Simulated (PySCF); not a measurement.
Isomers of C5H4N4.

All values: PBE0/pcSseg-1 (PySCF) at GFN2-xTB geometries, gas phase, one conformer each.

(1) Rank by the highest Hirshfeld charge on any atom, lowest value first.
A. `[CH2:1]=[CH:2][n:3]1[n:4][cH:5][c:6]([C:7]#[N:8])[n:9]1` with C1–C2–N3–N4 0°
B. `[CH2:1]=[CH:2][c:3]1[n:4][nH:5][n:6][c:7]1[C:8]#[N:9]` with C1–C2–C3–N4 180°
C. `Cc1nnncc1C#N`
D. `CC1=NN=CC(C#N)=N1`

(2) Rank by the highest IAO charge on any atom, lowest value first.
A. `[CH2:1]=[CH:2][c:3]1[n:4][nH:5][n:6][c:7]1[C:8]#[N:9]` with C1–C2–C3–N4 180°
B. `Cc1nncc(C#N)n1`
C. `[CH2:1]=[CH:2][n:3]1[n:4][cH:5][c:6]([C:7]#[N:8])[n:9]1` with C1–C2–N3–N4 0°

(3) Rank by dipole moment, lowest first.
A. `[CH2:1]=[CH:2][c:3]1[n:4][nH:5][n:6][c:7]1[C:8]#[N:9]` with C1–C2–C3–N4 180°
B. `Cc1cc(C#N)nnn1`
C. `[CH2:1]=[CH:2][n:3]1[n:4][cH:5][c:6]([C:7]#[N:8])[n:9]1` with C1–C2–N3–N4 0°
D. `c1(C#N)c(C)nnnc1`

## Answers

(1) C (+0.099 e), A (+0.114 e), D (+0.138 e), B (+0.182 e).

(2) C (+0.191 e), B (+0.256 e), A (+0.329 e).

(3) D (1.73 D), A (3.81 D), C (4.41 D), B (5.58 D).

All values together:

```csv
SMILES,μ (D),HOMO (eV),LUMO (eV),lowest IAO charge (e),highest IAO charge (e),lowest Hirshfeld charge (e),highest Hirshfeld charge (e)
C=Cc1n[nH]nc1C#N,3.81,-7.63,-1.66,-0.286 (C),+0.329 (H),-0.192 (N),+0.182 (H)
Cc1cnnnc1C#N,5.47,-7.70,-2.99,-0.437 (C),+0.179 (H),-0.175 (N),+0.090 (C)
Cc1nncc(C#N)n1,1.71,-7.47,-3.14,-0.441 (C),+0.256 (C),-0.174 (N),+0.138 (C)
Cc1nnncc1C#N,1.73,-7.76,-3.11,-0.444 (C),+0.188 (H),-0.183 (N),+0.099 (C)
Cc1cc(C#N)nnn1,5.58,-7.68,-2.94,-0.441 (C),+0.182 (H),-0.175 (N),+0.092 (C)
C=Cn1ncc(C#N)n1,4.41,-7.72,-1.99,-0.310 (C),+0.191 (H),-0.198 (N),+0.114 (N)
```

Conformers: `[CH2:1]=[CH:2][c:3]1[n:4][nH:5][n:6][c:7]1[C:8]#[N:9]` with C1–C2–C3–N4 180°; `[CH2:1]=[CH:2][n:3]1[n:4][cH:5][c:6]([C:7]#[N:8])[n:9]1` with C1–C2–N3–N4 0°.

Time and hardware: 6 timed runs behind this (PBE0/pcSseg-1 NMR shielding; inputs of 13 atoms) took 18 to 64 s of wall time each (median 24 s), on one thread of various Arm Neoverse and Intel Xeon processors (where recorded). Some hosts were shared with other jobs, which can slow a run.
